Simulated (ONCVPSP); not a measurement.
# Plane-wave convergence, ONCV potential for Ac

```json
{"Element": "actinium", "Generator": "ONCVPSP 4.0.1", "Type": "optimised norm-conserving Vanderbilt (ONCV)", "Functional": "LDA (Perdew-Zunger)", "Relativity": "scalar-relativistic", "Frozen core": "[Xe] 4f14 5d10", "Valence charge": "11", "Reference configuration": "6s2 6p6 6d1 7s2", "Partial waves": "6s+7s: rc 3.00 bohr, ncon 4, nbas 7, qcut 3.2 1/bohr, 2 projectors; 6p: rc 2.90 bohr, ncon 5, nbas 9, qcut 4.8 1/bohr, 2 projectors, debl 2.9 Ha; 6d: rc 4.00 bohr, ncon 4, nbas 9, qcut 3.9 1/bohr, 3 projectors, debl 3.8 Ha; f scattering state at 0.06 Ha: rc 4.25 bohr, ncon 4, nbas 7, qcut 2.8 1/bohr, 3 projectors, debl 1.6 Ha", "Local potential": "polynomial inside 2.55 bohr (lpopt 3, dvloc0 6 Ha)", "Core correction": "polynomial model core, fcfact 0.3"}
```

In the f channel the program set the typed energies aside and used -0.004, 1.596, 3.196 Ha.

Question: For each optimised wave give the share of its norm inside rc, the residual kinetic energy above qcut (Ha) and the cutoffs (Ha) for errors of 10, 1, 0.1 and 0.01 mHa per electron.

Answer:

| wave | norm inside rc | residual KE | 10 mHa | 1 mHa | 0.1 mHa | 0.01 mHa |
| --- | --- | --- | --- | --- | --- | --- |
| 6s | 0.988 | 4.4e-05 | 1.9 | 2.6 | 4.0 | 12.7 |
| 7s | 0.166 | 3.0e-04 | 1.7 | 3.1 | 9.2 | 18.3 |
| 6p | 0.908 | 6.9e-06 | 3.0 | 7.6 | 9.5 | 11.8 |
| p projector 2 | 0.183 | 1.5e-04 | 6.3 | 9.4 | 12.3 | 33.7 |
| 6d | 0.689 | 1.3e-08 | 2.7 | 3.9 | 4.9 | 5.8 |
| d projector 2 | 0.203 | 2.1e-04 | 5.5 | 6.4 | 9.2 | 19.1 |
| d projector 3 | 0.132 | 2.0e-01 | 14.5 | 26.8 | 30.4 | 35.6 |
| f projector 1 | 0.915 | 1.9e-02 | 4.5 | 10.7 | 16.7 | not reached |
| f projector 2 | 0.239 | 3.0e-01 | 13.9 | 17.4 | 23.9 | 39.1 |
| f projector 3 | 0.244 | 1.2e+00 | 18.8 | 22.4 | 31.9 | 53.5 |

The occupied waves need 7.6 Ha and 9.5 Ha for 1 and 0.1 mHa. The cutoffs count occupied waves only; projector 3 of the d channel, the hardest unoccupied one, needs 27 Ha at the loose tolerance. Note: no bound ghost flagged; GHOST(+) flagged for f at 89.7 eV, d at 194.4 eV, f at 303.5 eV. 1 of 4 tests not solved or not reliable.

Time and hardware: the ONCVPSP run behind this took 7.3 s of wall time on one thread (processor not recorded).
